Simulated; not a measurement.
Compare A (`N/C([SiH3])=C\O`) with its isomer B (`C1CO[SiH2]N1`).

Calculated with an electronic-structure code (gas phase, PBE0-D4/def2-TZVP geometries, no zero-point term in ΔE). CBS: MP2 limit from def2 TZ/QZ plus the TZ coupled-cluster correction, frozen cores. DFT in def2-TZVPP. B3LYP here is the variant with VWN-RPA as its local correlation; programs differ in this. Each species was taken in one conformer, which may not be the lowest.

A:

Z-matrix (Å, degrees):
```
Si
C 1 1.848
H 1 1.491 2 111.0
H 1 1.488 2 109.8 3 -120.9
H 1 1.491 2 111.0 3 118.3
C 2 1.343 1 122.7 3 120.9
N 2 1.446 1 123.1 3 -59.1
O 6 1.334 2 122.8 1 180.0
H 6 1.084 2 123.4 1 0.0
H 7 1.013 2 111.7 1 60.0
H 7 1.013 2 111.7 1 -60.0
H 8 0.979 6 103.8 2 -0.0
```

B:

```xyz
12

C    -0.569    0.592   -0.778
C     0.919    0.773   -0.489
O     1.391   -0.397    0.168
Si    0.167   -1.116    1.018
N    -1.083   -0.117    0.386
H    -1.050    1.568   -0.900
H    -0.706    0.028   -1.712
H     1.073    1.642    0.161
H     1.495    0.916   -1.406
H     0.109   -2.567    0.685
H     0.319   -0.992    2.491
H    -2.066   -0.329    0.377
```

(1) Which is lower in electronic energy at CCSD(T)/CBS, and by how much? (Estimate.)

(2) Give E(B) − E(A) in kJ/mol with B3LYP, PBE-D4, CCSD(T)/def2-TZVPP, PBE0-D4, MP2/def2-TZVPP, B2PLYP, ωB97M-V. (An estimate is asked.)

Largest T1 diagnostic: 0.013.

Answers

(1) The calculation gave: B, by 201.8 kJ/mol.

(2) The program gave: B3LYP -183.3, PBE-D4 -170.0, CCSD(T)/def2-TZVPP -199.1, PBE0-D4 -191.9, MP2/def2-TZVPP -208.0, B2PLYP -193.9, ωB97M-V -199.2. None reverses the order clearly.

In def2-TZVPP, CCSD(T) changes the Hartree–Fock value by +17.6 kJ/mol (the triples alone add +7.3 kJ/mol) and MP2 changes it by +8.6 kJ/mol. From PBE to PBE0 (25 % exact exchange), in def2-TZVPP and without D4, E(B) − E(A) moves by −22.3 kJ/mol.

Wall-clock times of runs on species here (12 atoms): PBE-D4/def2-TZVPP single point (2 runs), 2.2 to 2.7 s each; PBE0-D4/def2-TZVPP single point (2 runs), 2.5 to 3.1 s each; B97M-V/def2-TZVPP single point, 7 s; PBE0-D4/def2-TZVP relaxation (2 runs), 19 to 29 s each; PBE0-D4/def2-TZVP vibrational analysis, 2.6 min; CCSD(T)/def2-TZVPP single point (2 runs), 2.1 to 3.2 min each. They ran on 4 threads of AMD EPYC 7B13 or Arm Neoverse V1. The hosts were shared, so the times are rough. The program was a development build.
